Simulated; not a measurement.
Tm V, configuration [Kr] 4d10 4f11 5s2 5p5.5 5f0.5 (fractional occupations, a model configuration). Calculated with a radial shooting solver on a logarithmic mesh with Libxc functionals: scalar-relativistic Kohn-Sham, PW91, spin-polarised, spherical densities, finite nucleus; open shells are filled with parallel spins first (spin-orbit coupling, left out, can overturn this in heavy ions); Fermi nuclear charge, rms radius 5.2256 fm.

Local quantities along the radius. ELF = 1/(1 + alpha^2) is the electron localisation function; alpha = (tau - tau_W)/tau_unif compares the Pauli kinetic energy density with that of the uniform gas (summed over spins). tau is taken from the large components.

```
   r/bohr * ELF (the largest magnitude, 0.999, reaches the edge; | marks zero)
 0.001564 |                                                      *
 0.002119 |                                                      *
 0.002895 |                                                      *
 0.003924 |                                                      *
 0.005318 |                                                      *
 0.007265 |                                                      *
 0.009847 |                                                     *
  0.01334 |                                                  *
  0.01823 |                                     *
  0.02471 |                    *
  0.03349 |                   *
  0.04575 |                                 *
    0.062 |                                        *
  0.08403 |                             *
   0.1148 |                  *
   0.1556 |                                 *
   0.2108 |                                      *
    0.288 |               *
   0.3904 |                          *
   0.5333 |                                      *
   0.7228 |                         *
   0.9796 |                   *
    1.338 |                               *
    1.814 |                       *
    2.458 | *
    3.358 *
    4.551 *
    6.168 *
    8.426 *
```

On this mesh the ELF has minima near r = 0.029, 0.11, 0.34, 0.84 bohr, which separate the shells, and maxima near 0.062 (0.74), 0.18 (0.72), 0.53 (0.71), 1.3 (0.59).

Self-consistent cycle (total energy in hartree, residual of the potential): 1: -13535.45428, 2e+01; 2: -13557.65720, 9e+00; 3: -13562.83829, 1e+00; 4: -13562.70616, 2e+00; 5: -13563.15125, 5e-02; 6: -13563.15651, 3e-02; 7: -13563.15656, 2e-02; 8: -13563.15660, 3e-03; 9: -13563.15661, 7e-05; 10: -13563.15661, 1e-05; 11: -13563.15661, 2e-06; 12: -13563.15661, 4e-05; 13: -13563.15661, 1e-07; 14: -13563.15661, 3e-08; 15: -13563.15661, 2e-09.

The calculation behind this took 0.41 s of wall time on one thread (processor not recorded).
